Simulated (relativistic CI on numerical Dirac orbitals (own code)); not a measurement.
**Calculated levels, Sg58+**

Method of calculation: Dirac-Coulomb-Breit CI, orbitals from a KLI potential per configuration, model QED (radiative potential, 1s self-energy scaled to tabulated hydrogen-like ionisation energies), unscaled Slater integrals (own radial code, finite nucleus).

Configuration list (outside the closed core [Ar] 3d10): 4s²4p⁶4d¹⁰4f², 4s²4p⁶4d⁹4f³, 4s²4p⁵4d¹⁰4f³, 4s²4p⁶4d¹⁰4f5s, 4s²4p⁶4d¹⁰4f5p, 4s²4p⁶4d¹⁰5s², 4s4p⁶4d¹⁰4f³, 4s²4p⁶4d⁹4f²5s, 4s²4p⁶4d¹⁰5s5p, 4s²4p⁶4d¹⁰4f5d, 4s²4p⁶4d⁹4f²5p, 4s²4p⁶4d¹⁰4f5f, 4s²4p⁶4d¹⁰4f5g, 4s²4p⁶4d¹⁰5p5d, 4s²4p⁵4d¹⁰4f²5s, 4s²4p⁶4d¹⁰4f6s, 4s²4p⁶4d¹⁰4f6p, 4s²4p⁶4d¹⁰4f6d, 4s²4p⁶4d¹⁰4f6f, 4s4p⁶4d¹⁰4f5s², 4s²4p⁶4d¹⁰4f7s, 4s4p⁶4d¹⁰4f²5s, 4s²4p⁶4d¹⁰4f7p, 4s²4p⁶4d¹⁰5s5d, 4s²4p⁶4d⁹5s²5d, 4s²4p⁶4d¹⁰5p², 4s²4p⁶4d⁹5s5p², 4p⁶4d¹⁰4f⁴, 4p⁶4d⁹4f⁵, 4p⁵4d¹⁰4f⁵, 4p⁶4d⁹4f⁴5s, 4s²4p⁶4d¹⁰5d², 4s²4p⁶4d⁹5s5d², 4p⁶4d¹⁰4f²5s², 4p⁶4d⁹4f³5s², 4p⁵4d¹⁰4f³5s², 4p⁶4d¹⁰4f5s²5p. Double excitations out of closed p, d and f shells are left out; levels of such configurations are missing from the list, as are those of other unlisted configurations, and high levels can miss mixing partners. These lack a partner that the ground configuration has and come out too high: 4s²4p⁶4d⁹4f²5p, 4s²4p⁵4d¹⁰4f²5s.

The lowest level is 4s²4p⁶4d¹⁰4f² ³H4, with 78 % of that term; Hund's rules for 4s²4p⁶4d¹⁰4f² give ³H with J = 4, in agreement.

```tsv
No.	Configuration	Term	J	E (eV)	%	Next component (%)	Landé g
1	4s²4p⁶4d¹⁰4f²	³H	4	0.000	78	19 ¹G	0.838
2	4s²4p⁶4d¹⁰4f²	³F	2	6.080	66	30 ¹D	0.794
3	4s²4p⁶4d¹⁰4f²	³P	0	22.128	70	30 ¹S	
4	4s²4p⁶4d¹⁰4f²	³H	5	32.999	100		1.024
5	4s²4p⁶4d¹⁰4f²	¹G	4	35.995	43	39 ³F	1.050
6	4s²4p⁶4d¹⁰4f²	³F	3	36.510	100		1.074
7	4s²4p⁶4d¹⁰4f²	¹I	6	43.678	70	30 ³H	1.040
8	4s²4p⁶4d¹⁰4f²	³P	2	44.227	51	26 ³F	1.161
9	4s²4p⁶4d¹⁰4f²	³P	1	48.747	100		1.492
10	4s²4p⁶4d¹⁰4f²	³H	6	69.791	70	30 ¹I	1.107
11	4s²4p⁶4d¹⁰4f²	³F	4	70.568	59	38 ¹G	1.132
12	4s²4p⁶4d¹⁰4f²	¹D	2	79.418	48	44 ³P	1.183
13	4s²4p⁶4d¹⁰4f²	¹S	0	95.720	70	30 ³P	
14	4d⁹4f³(4I°)	⁵H°	4	361.821	23	22 ³G°	0.916
15	4d⁹4f³(4I°)	⁵H°	3	363.156	37	24 ³G°	0.749
16	4d⁹4f³(4I°)	⁵G°	2	364.321	66	29 ³F°	0.461
17	4d⁹4f³(2H°)	³H°	5	365.228	22	20 ⁵I°	0.935
18	4d⁹4f³(4I°)	³L°	7	367.914	34	20 ³K°	0.951
19	4d⁹4f³(4I°)	³K°	6	368.009	24	22 ³I°	0.944
20	4d⁹4f³(2D°)	³D°	2	368.960	29	18 ³P°	1.144
21	4d⁹4f³(2D°)	³P°	1	371.352	26	22 ⁵D°	1.229
22	4d⁹4f³(2D°)	³G°	4	373.731	27	18 ³F°	1.032
23	4d⁹4f³(2D°)	³F°	3	376.028	25	23 ³D°	1.099
24	4d⁹4f³(4G°)	⁵D°	0	378.892	51	43 ³P°	
25	4d⁹4f³(2F°)	³F°	3	384.384	23	20 ⁵G°	1.023
26	4d⁹4f³(2F°)	³H°	5	385.258	25	17 ³I°	1.007
27	4d⁹4f³(2F°)	³P°	1	386.478	23	22 ⁵D°	1.369
28	4d⁹4f³(2F°)	³D°	2	387.944	21	16 ⁵F°	1.087
29	4d⁹4f³(2F°)	³G°	4	389.086	22	20 ³H°	1.011
30	4d⁹4f³(4I°)	⁵H°	5	392.519	39	17 ⁵G°	1.079
31	4d⁹4f³(2G°)	³F°	4	395.211	21	16 ⁵D°	1.157
32	4d⁹4f³(4I°)	⁵I°	6	395.838	38	23 ⁵H°	1.087
33	4d⁹4f³(4F°)	⁵D°	3	396.069	22	21 ⁵G°	1.122
34	4d⁹4f³(4I°)	⁵L°	8	396.088	47	29 ³L°	1.047
35	4d⁹4f³(2K°)	³H°	4	396.489	38	32 ⁵G°	0.962
36	4d⁹4f³(4I°)	⁵G°	3	396.611	35	18 ³G°	1.036
37	4d⁹4f³(4I°)	⁵K°	7	397.418	41	17 ³I°	1.060
38	4d⁹4f³(4I°)	³I°	5	399.292	31	24 ³G°	1.022
39	4d⁹4f³(4F°)	⁵D°	2	400.378	33	21 ⁵P°	1.528
40	4d⁹4f³(2G°)	³F°	3	400.950	32	20 ³D°	1.027
41	4d⁹4f³(2K°)	³H°	4	401.268	27	22 ¹G°	1.013
42	4d⁹4f³(2K°)	³M°	9	401.547	34	21 ³L°	1.051
43	4d⁹4f³(4F°)	⁵G°	5	401.792	30	20 ³H°	1.133
44	4d⁹4f³(2G°)	³H°	6	401.929	30	26 ³K°	1.037
45	4d⁹4f³(4F°)	³F°	2	402.531	27	15 ⁵S°	1.198
46	4d⁹4f³(2K°)	³H°	5	403.268	26	25 ³I°	1.041
47	4d⁹4f³(4I°)	³L°	7	403.357	32	31 ³I°	1.033
48	4d⁹4f³(2K°)	³M°	10	403.357	39	28 ³N°	1.051
49	4d⁹4f³(2P°)	³F°	4	403.394	25	24 ⁵D°	1.222
50	4d⁹4f³(2H°)	³F°	2	404.165	30	27 ⁵G°	0.790
51	4d⁹4f³(2K°)	³I°	6	404.443	29	24 ³H°	1.046
52	4d⁹4f³(2G°)	³I°	7	404.711	40	30 ³K°	1.101
53	4d⁹4f³(4G°)	³D°	1	404.919	32	32 ⁵D°	1.041
54	4d⁹4f³(4D°)	³P°	0	405.167	46	35 ⁵D°	
55	4d⁹4f³(2K°)	¹I°	6	405.689	25	19 ³H°	1.042
56	4d⁹4f³(2K°)	³L°	8	405.776	35	34 ³K°	1.070
57	4d⁹4f³(4F°)	³H°	4	406.199	29	26 ³F°	1.056
58	4d⁹4f³(4F°)	³G°	3	406.966	22	19 ³D°	1.066
59	4d⁹4f³(4S°)	³D°	2	407.877	31	21 ¹D°	1.173
60	4d⁹4f³(2G°)	³I°	6	408.244	24	23 ⁵H°	1.062
61	4d⁹4f³(2K°)	³H°	5	409.250	29	20 ³I°	1.009
62	4d⁹4f³(4F°)	³F°	2	409.902	40	19 ³D°	0.830
63	4d⁹4f³(2K°)	¹L°	8	410.452	32	23 ³K°	1.037
64	4d⁹4f³(2G°)	³D°	1	411.115	49	22 ⁵D°	1.034
65	4d⁹4f³(2I°)	³G°	3	411.804	38	14 ¹F°	0.992
66	4d⁹4f³(2D°)	³S°	1	412.083	27	19 ⁵D°	1.518
67	4d⁹4f³(2I°)	³H°	4	412.360	28	20 ³G°	1.020
68	4d⁹4f³(4G°)	⁵I°	6	412.512	38	28 ³I°	1.066
69	4d⁹4f³(4G°)	⁵D°	0	413.025	57	26 ³P°	
70	4d⁹4f³(4F°)	⁵F°	4	413.770	19	18 ⁵G°	1.126
```

Energies count from the lowest computed level; ° marks odd parity. Percentages are summed over parent terms; the parents shown are those of the largest component, closed shells are left out there.

The mean weight of the leading LS term, summed over parents, in these 70 levels is 39 %, and that of the leading jj configuration (from the same eigenvectors) 96 %, so jj coupling describes them better and the LS labels are nominal.

At this charge energies of transitions that change n are usually good to better than 1 %, and those within a shell (Δn = 0) to a few per cent.

LS names give the leading component of a level, which can be under half, so a name can repeat, a term be missing and a line seem to break the LS rules.

Cost: the calculation behind this took 18 s of wall time on one thread of Arm Neoverse N1. The host was shared with other jobs, which can slow a run.
